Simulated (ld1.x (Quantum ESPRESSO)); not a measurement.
# Pseudopotential generation for californium: TM, PBE, fully relativistic.

Cf, norm-conserving Troullier–Martins (Kleinman–Bylander form), made with ld1.x (Quantum ESPRESSO) 7.5 (PBE, fully relativistic). Core [Xe] 4f14 5d10, reference 5f10 6s2 6p6 6d0 7s1.75 7p0 (charge +0.25). Waves: 6p (bound): rc 2.65 bohr; 6d (bound, empty): rc 3.00 bohr; 5f (bound): rc 1.15 bohr; 6s (bound): rc 2.10 bohr. Local part: the s channel. Core correction: a·sin(br)/r model core inside 1.10 bohr.

Open shells are filled in proportion to 2j + 1 (rel_dist='average').

Occupied shells without a wave of their own: 7s. They enter only through the test configuration that unscreens the potential, and ld1.x also counts them in the model core charge.

All-electron outer shells of the reference configuration (PBE, scalar-relativistic, ld1.x):

| shell | level (eV) | outermost node (bohr) | outermost maximum (bohr) |
| --- | --- | --- | --- |
| 5p | -263.73 | 0.37 | 0.63 |
| 5d | -127.98 | 0.39 | 0.71 |
| 6s | -57.85 | 0.69 | 1.18 |
| 6p | -25.69 | 0.79 | 1.44 |
| 5f | -5.61 | 0.38 | 0.87 |
| 7s | -5.24 | 1.56 | 3.25 |
| 6d | -2.06 | 0.95 | 2.38 |
| 7p | -1.84 | 2.04 | 4.84 |

**Question.** Does the generator finish with these settings?

**Answer.** No. ld1.x (Quantum ESPRESSO) 7.5 stopped with "run_pseudo: Errors in PS-KS equation": the pseudo-atom solver did not find the valence states with the expected number of nodes, which is the usual sign of a ghost state. Before that it printed "Warning: n=4, l=3 expected 0 nodes, found 1".

The run behind this lasted 1.9 s of wall time on one thread (processor not recorded).
